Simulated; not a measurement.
Ideal-gas functions of CH₅NOSi (`OC1N[SiH2]1`) at 500 K and 1 bar, from a frequency run at PBE0-D4/def2-TZVP.

Molar mass 75.14 g/mol, point group C1 (symmetry number 1), electronic degeneracy 1, moments of inertia 38.673, 106.058, 125.504 u Å². Harmonic wavenumbers (cm⁻¹, unscaled): 247, 310, 355, 432, 562, 631, 675, 745, 779, 942, 992, 1073, 1130, 1160, 1272, 1395, 2246, 2260, 3090, 3612, 3825.

Use S(trans) = R[1.5 ln M + 2.5 ln T − 1.1517]; rotational temperatures θ = 24.2544 K / I; S(rot) = R[ln(√π/σ · √(T³/θAθBθC)) + 1.5]; for each mode x = 1.438777 ν̃/T, S = R[x/(eˣ − 1) − ln(1 − e⁻ˣ)] and H = RT x/(eˣ − 1); 1 cm⁻¹ = 0.0119627 kJ/mol; R = 8.31446 J/(mol·K).

By hand: the entropy, in J/(mol·K).

Translation 173.5. Rotation: θ = 0.6272, 0.2287, 0.1933 K, giving 109.6. Vibration, mode by mode: 11.33, 9.53, 8.49, 7.02, 5.17, 4.41, 3.99, 3.40, 3.15, 2.18, 1.94, 1.62, 1.42, 1.32, 1.02, 0.77, 0.10, 0.09, 0.01, 0.00, 0.00, in all 67.0. Electronic 0.0. Sum 350.1 J/(mol·K).

By hand: H − E and G − E in kJ/mol, counted from the electronic energy.

Zero-point energy ½ × 27733 × 0.0119627 = 165.9; thermal vibration 20.7; translation, rotation and pV give 4 RT = 16.6. H − E = 203.2 kJ/mol, and G − E = 203.2 − 500 × 350.1/1000 = 28.2 kJ/mol.

Vibration gives 19 % of the entropy. The sum counts one conformer and one mirror image; others add a mixing term.

Wall times of runs on this molecule (9 atoms): PBE0-D4/def2-TZVP relaxation, 34 s; PBE0-D4/def2-TZVP vibrational analysis, 2.3 min. They ran on 2 threads of Arm Neoverse V1. The hosts were shared, so the times are rough. The program was a development build.
